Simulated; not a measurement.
Wavefunction ladder for C₂H₅BF₂O, SMILES `BCOC(F)F`

```xyz
11

B     0.480    0.704    1.406
C    -0.602    0.678    0.295
O    -0.894   -0.571   -0.335
C     0.109   -1.052   -1.095
F     0.248   -0.322   -2.239
F    -0.216   -2.297   -1.456
H     0.682    1.749    1.949
H     1.078   -0.271    1.750
H    -1.542    0.981    0.778
H    -0.428    1.458   -0.460
H     1.086   -1.056   -0.594
```

Total charge 0; spin multiplicity 1. Geometry: relaxed with PBE0-D4/def2-TZVP. It is one conformer, not always the lowest. Frozen core, restricted reference, the Gaussian-basis code of the program. CBS rows extrapolate triple and quadruple zeta; past MP2 they add the triple-zeta difference.

```csv
basis,HF (Eh),MP2 corr.,CCSD corr.,(T),CCSD(T) total
def2-SVP,-376.74920,-0.89942,-0.94443,-0.02148,-377.71511
def2-TZVPP,-377.20685,-1.16122,-1.19382,-0.04086,-378.44153
def2-QZVPP,-377.22367,-1.25682,–,–,–
CBS(def2),-377.22598,-1.32764,-1.36024,as TZ,-378.62708
```

Wall times of runs on this molecule (11 atoms): PBE0-D4/def2-SVP single point, 0.9 s; PBE0-D4/def2-QZVPP single point, 6 s; PBE0-D4/def2-TZVP relaxation, 26 s; CCSD(T)/def2-TZVPP single point, 3.4 min. They ran on 4 threads of Arm Neoverse V2. The hosts were shared with other jobs. The program was a development build.
